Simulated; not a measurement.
Gas-phase electronic energies from the program, PBE0-D4/def2-TZVP geometries. CCSD(T)/CBS is the MP2 limit (def2-TZVPP, def2-QZVPP) plus CCSD(T) − MP2 in def2-TZVPP, frozen cores. Functionals use def2-TZVPP. B3LYP here is the variant with VWN-RPA as its local correlation; programs differ in this. Elements past krypton have def2 core potentials. For Sn outer-core shells are correlated without core-valence functions, which leaves a few kJ/mol of doubt a bond. Each species was taken in one conformer, which may not be the lowest.

`[SiH3][O][SnH2][Cl]` + `[NH2][AlH][CH2][SiH3]` → `[NH2][Al]([SiH3])[CH2][SiH3]` + `[OH][SnH2][Cl]`  (formal exchange of groups at the Si–O bond)

Question: Is it downhill or uphill in electronic energy at CCSD(T)/CBS, and by how much? (Estimate.)

Answer: The calculation gave: Uphill: ΔE = +22.6 kcal/mol.

Question: What do these levels give: B3LYP-D4, B2PLYP, r2SCAN, HF/def2-TZVPP, CCSD(T)/def2-TZVPP, MP2/CBS(def2)? (Estimate.)

Answer: The calculation gave: B3LYP-D4 22.3, B2PLYP 23.1, r2SCAN 20.5, HF/def2-TZVPP 28.9, CCSD(T)/def2-TZVPP 22.2, MP2/CBS(def2) 24.8 kcal/mol.

Largest T1 diagnostic among the species: 0.013.

In def2-TZVPP, CCSD(T) changes the Hartree–Fock value by −6.7 kcal/mol (the triples alone add −0.9 kcal/mol) and MP2 changes it by −4.6 kcal/mol. From PBE to PBE0 (25 % exact exchange), in def2-TZVPP and without D4, ΔE moves by +2.5 kcal/mol.

Wall times of runs on species here (6 to 15 atoms): PBE0-D4/def2-TZVPP single point (4 runs), 1.9 to 3.6 s each on 2 to 4 threads, plus one NVIDIA H100 GPU for one of the runs; PBE0-D4/def2-TZVP vibrational analysis (3 runs), 67 s to 2.4 min each on 2 to 4 threads. They ran on various AMD EPYC and Intel Xeon processors (where recorded). Some hosts and some GPUs were shared with other jobs. The program was a development build.
